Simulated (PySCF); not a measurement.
Job file and geometry (Å, from GFN2-xTB) of an NMR shielding run on `C=CC[Si@@](N)(S)N[SiH2]C`, C₄H₁₄N₂SSi₂, GIAO PBE0/pcSseg-1 NMR shielding, non-relativistic, gas phase (PySCF); density fitting, a coarse starting grid and PySCF grid level 2 are the driver's defaults:

```
$ OMP_NUM_THREADS=1 python probes_run.py task.json out

{"job": {"kind": "nmr", "xc": "PBE0", "basis": "pcSseg-1"}, "charge": 0, "multiplicity": 1}
C     -1.829023    -0.235532     3.203145
C     -1.020968    -0.981259     2.469033
C     -0.031310    -0.446951     1.498972
Si    -0.693193    -0.580921    -0.280577
N     -1.102107    -2.222492    -0.606087
S     -2.552164     0.511580    -0.449455
N      0.479641     0.085492    -1.366070
Si     1.581145     1.410075    -1.123634
C      2.593772     1.551687    -2.717580
H     -1.785521     0.841736     3.177108
H     -2.554719    -0.666367     3.871606
H     -1.091133    -2.059755     2.512483
H      0.898353    -1.008850     1.561097
H      0.191248     0.596164     1.717300
H     -0.380911    -2.924122    -0.618243
H     -1.815463    -2.432416    -1.284766
H     -2.936184     0.273469     0.794762
H      0.316615    -0.151876    -2.332122
H      2.429317     1.042939     0.016654
H      0.874234     2.667378    -0.845559
H      1.972511     1.824004    -3.565931
H      3.093426     0.618039    -2.958771
H      3.357684     2.314961    -2.614516
```

Question: Write the output of this run.

Answer: 
```
coarse grid: 20024 points
cycle   1  E = -1246.7005216850  dE =  7.900e-01  |g| = 7.158e-01  |ddm| = 4.330e+00
cycle   2  E = -1246.6573371415  dE =  4.318e-02  |g| = 8.533e-01  |ddm| = 1.318e+00
cycle   3  E = -1246.8183777709  dE = -1.610e-01  |g| = 9.045e-02  |ddm| = 7.777e-01
cycle   4  E = -1246.8201431945  dE = -1.765e-03  |g| = 3.333e-02  |ddm| = 1.260e-01
cycle   5  E = -1246.8203793561  dE = -2.362e-04  |g| = 8.428e-03  |ddm| = 3.438e-02
cycle   6  E = -1246.8203947483  dE = -1.539e-05  |g| = 3.127e-03  |ddm| = 1.115e-02
cycle   7  E = -1246.8203966341  dE = -1.886e-06  |g| = 7.481e-04  |ddm| = 3.105e-03
final grid: 177624 points
cycle   8  E = -1246.8684443560  dE = -4.338e-05  |g| = 1.058e-02  |ddm| = 3.770e-02
cycle   9  E = -1246.8684295644  dE =  1.479e-05  |g| = 1.325e-02  |ddm| = 2.221e-02
cycle  10  E = -1246.8684711268  dE = -4.156e-05  |g| = 1.198e-03  |ddm| = 1.268e-02
cycle  11  E = -1246.8684714471  dE = -3.203e-07  |g| = 3.213e-04  |ddm| = 1.304e-03
cycle  12  E = -1246.8684714709  dE = -2.379e-08  |g| = 1.021e-04  |ddm| = 3.259e-04
cycle  13  E = -1246.8684714730  dE = -2.148e-09  |g| = 3.702e-05  |ddm| = 1.047e-04
cycle  14  E = -1246.8684714733  dE = -3.365e-10  |g| = 7.309e-06  |ddm| = 4.203e-05
converged SCF energy = -1246.8684714733

GIAO shielding tensors (ppm)
atom      isotropic    diamagn.    paramagn.     s11        s22        s33       span
  0 C       66.868     254.317    -187.449    -42.907     85.819    157.692    200.599
  1 C       41.810     257.147    -215.337    -81.258     42.123    164.565    245.823
  2 C      157.451     258.622    -101.171    141.479    156.580    174.295     32.816
  3 Si     353.363     882.491    -529.128    338.796    346.981    374.313     35.517
  4 N      228.344     320.139     -91.795    194.590    222.378    268.063     73.473
  5 S      750.385    1060.711    -310.327    639.983    775.322    835.849    195.867
  6 N      225.732     329.611    -103.879    190.610    219.878    266.709     76.099
  7 Si     385.033     882.651    -497.618    354.656    373.154    427.289     72.633
  8 C      190.824     253.109     -62.285    181.721    192.116    198.636     16.915
  9 H       26.510      32.718      -6.209     22.350     25.690     31.489      9.139
 10 H       26.476      27.602      -1.126     23.309     25.489     30.630      7.321
 11 H       25.404      30.683      -5.279     22.589     24.765     28.859      6.270
 12 H       29.837      35.217      -5.380     25.828     29.097     34.585      8.757
 13 H       30.061      36.911      -6.850     25.874     30.137     34.170      8.296
 14 H       31.197      33.125      -1.929     24.301     26.353     42.936     18.635
 15 H       30.738      31.649      -0.911     23.826     27.337     41.050     17.224
 16 H       30.165      33.446      -3.282     20.579     28.037     41.878     21.299
 17 H       31.711      35.496      -3.785     23.059     30.969     41.104     18.045
 18 H       26.945      32.762      -5.816     22.582     27.241     31.013      8.431
 19 H       26.710      31.687      -4.976     22.421     26.343     31.366      8.945
 20 H       31.438      29.887       1.551     26.928     29.563     37.822     10.895
 21 H       31.431      30.714       0.717     26.869     29.492     37.932     11.062
 22 H       31.667      27.489       4.178     27.112     27.878     40.011     12.898
```

Size and cost of the density-fitted run: 244 basis functions, 2.3 min wall time on 1 thread of an Arm Neoverse N1, shared host; peak memory 1.1 GiB.
